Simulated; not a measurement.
A set of 12 reactions (group exchange), with CCSD(T)/CBS values in kJ/mol:

```csv
reaction,ΔE
`N#Cc1ccccc1` + `CC(F)(F)F` → `FC(F)(F)Cc1ccccc1` + `C#N`,33.5
`C[CH](F)[AlH2]` + `CC` → `CC[CH](C)[AlH2]` + H–F,-53.2
`CS[SiH2][GeH3]` + SiH₄ → `CS[SiH2][SiH3]` + GeH₄,17.0
`COC#C[SiH3]` + `CBBF` → `FBB[SiH3]` + `CC#COC`,87.6
`FB(F)[CH2][SbH2]` + `CCNC` → `CC[NH][SbH2]` + `CCB(F)F`,-12.1
`[F][AlH][S][SiH3]` + `C[SiH3]` → `[SiH3][AlH][S][SiH3]` + `CF`,273.3
`CC(O)CCO` + `N=CO` → `N=C(O)CCO` + `CCO`,0.0
`[SiH3][GeH3]` + `FCC(F)Br` → `FCC([SiH3])Br` + `[F][GeH3]`,-115.6
`CNC(C)C` + `CC1=CCCC1` → `CC1=C(C)CCC1` + `CC(C)N`,-46.7
`N#CCCC#N` + `COC=O` → `COC(=O)CC#N` + `CC#N`,-21.9
`C=C(O)[SiH2]C=O` + `ClCCl` → `O=C[SiH2]Cl` + `C=C(O)CCl`,-150.3
`C#C[SiH2]P` + `C=COC` → `C#CCOC=C` + `[SiH3]P`,66.2
```

Program: an electronic-structure code. Geometries: PBE0-D4/def2-TZVP. ΔE: electronic, gas phase. CCSD(T)/CBS is the MP2 limit (def2-TZVPP, def2-QZVPP) plus CCSD(T) − MP2 in def2-TZVPP, frozen cores. This one scheme is used for every species. Functionals use def2-TZVPP. B3LYP here is the variant with VWN-RPA as its local correlation; programs differ in this. def2 core potentials past Kr. For Br, Ge, Sb outer-core shells are correlated without core-valence functions, which leaves a few kJ/mol of doubt a bond. Scalar relativity is left out up to krypton. One conformer a species, not always the lowest.

Problem. Give the mean, mean absolute and largest difference (level minus CCSD(T)/CBS, kJ/mol) for: PBE-D4, r2SCAN-D4, PBE0-D4, B2PLYP, PBE, r2SCAN, PBE0, B3LYP, HF/def2-TZVPP, MP2/def2-QZVPP, SCS-MP2/def2-QZVPP, HF/CBS(def2), MP2/CBS(def2), CCSD/CBS(def2). (Best estimate.)

Solution. The calculation gave: 
| level | mean | mean absolute | largest |
| --- | --- | --- | --- |
| PBE-D4 | 0.5 | 10.7 | -28.6 |
| r2SCAN-D4 | 1.8 | 6.0 | 16.2 |
| PBE0-D4 | -0.7 | 8.2 | -22.6 |
| B2PLYP | 2.9 | 4.1 | 20.4 |
| PBE | 2.2 | 12.2 | 27.6 |
| r2SCAN | 2.4 | 6.5 | 19.0 |
| PBE0 | 0.9 | 9.4 | 21.6 |
| B3LYP | 4.7 | 8.5 | 35.7 |
| HF/def2-TZVPP | 2.8 | 7.6 | 37.5 |
| MP2/def2-QZVPP | -0.3 | 5.9 | 17.2 |
| SCS-MP2/def2-QZVPP | 0.6 | 4.0 | -14.8 |
| HF/CBS(def2) | 2.7 | 8.2 | 37.3 |
| MP2/CBS(def2) | -0.1 | 6.2 | 18.4 |
| CCSD/CBS(def2) | 0.2 | 1.1 | 4.0 |

The largest T1 diagnostic in the set is 0.015, for `COC=O` (customary mark 0.02).

CCSD(T)/CBS is a level of theory with its own doubt, and the functionals carry their triple-zeta basis error, so these figures describe this set and don't rank the functionals.

Wall-clock times of runs on species here (2 to 19 atoms): PBE-D4/def2-TZVPP single point (48 runs), 0.2 to 37 s each on 2 to 4 threads, plus one NVIDIA H100 GPU for 6 of the runs; r2SCAN-D4/def2-TZVPP single point (48 runs), 0.5 to 24 s each on 2 to 4 threads, plus one NVIDIA H100 GPU for 6 of the runs; CCSD(T)/def2-QZVPP single point (10 runs), 0.75 s to 9.2 min each on 2 to 4 threads, plus one NVIDIA H100 GPU for one of the runs; PBE0-D4/def2-TZVP vibrational analysis (38 runs), 1.2 s to 3.8 min each on 2 to 4 threads, plus one NVIDIA H100 GPU for 3 of the runs. They ran on various AMD EPYC, Arm Neoverse and Intel Xeon processors (where recorded). Some hosts and some GPUs were shared, and the program was a development build.
